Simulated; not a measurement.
Input (B3LYP-D3(BJ)/def2-TZVP):

Input:
```yaml
crystal:
  periodic: [false, false, false]
  atoms:
    - {symbol: W, position_ang: [-0.01321607, -0.01344102, -0.01128734]}
    - {symbol: O, position_ang: [1.53869987, -0.34584914, -0.70316256]}
    - {symbol: O, position_ang: [-0.51099248, -0.83304027, 1.43029251]}
    - {symbol: O, position_ang: [-1.04414564, 1.17738881, -0.73071045]}
basis:
  gaussian:
    orbitals: def2-TZVP
hamiltonian:
  xc: b3lyp
  dispersion: d3bj
relax: {f_tol: 0.002, max_steps: 150}
```

End of the output:

```
the calculation of the forces begins
reference -7972.05517165 eV, -292.9676239050 hartree; 19, 19 occupied and 114, 114 virtual orbitals, 846 factors
relax step   7: F+E_penalty+E_count = -7972.19600912 eV  Δ(F+E_penalty+E_count) = -1.571e-5 eV  max|allowed force component| = 1.224e-3 eV/Å  Δτ_max = 0.0009 Å  (36 SCF iters, accepted)
integrals: 0.05 GiB planned
846 factors; their error is unknown
mean field: 0.45 GiB planned
mean field -7972.05496408 eV, -292.9676162770 hartree, gradient 2.6e-5 eV, S^2 0.000000; 1 other end points of the search recorded, 0 dependent functions left out
the calculation of the forces begins
reference -7972.05517165 eV, -292.9676239050 hartree; 19, 19 occupied and 114, 114 virtual orbitals, 846 factors
Total energy: -7972.19621669 eV, -292.9728072145 hartree
Atom 0 at    -0.203177    -0.340465    -0.268688 Å, force     0.000737     0.001224     0.000956 eV/Å
Atom 1 at     1.493916    -0.212626    -0.568319 Å, force    -0.001121    -0.000217     0.000075 eV/Å
Atom 2 at    -0.412445    -0.665428     1.415611 Å, force     0.000045     0.000052    -0.001112 eV/Å
Atom 3 at    -0.907949     1.203577    -0.593473 Å, force     0.000339    -0.001058     0.000081 eV/Å
Dipole moment:    -0.493925    -0.849585    -0.668532 e Å
```
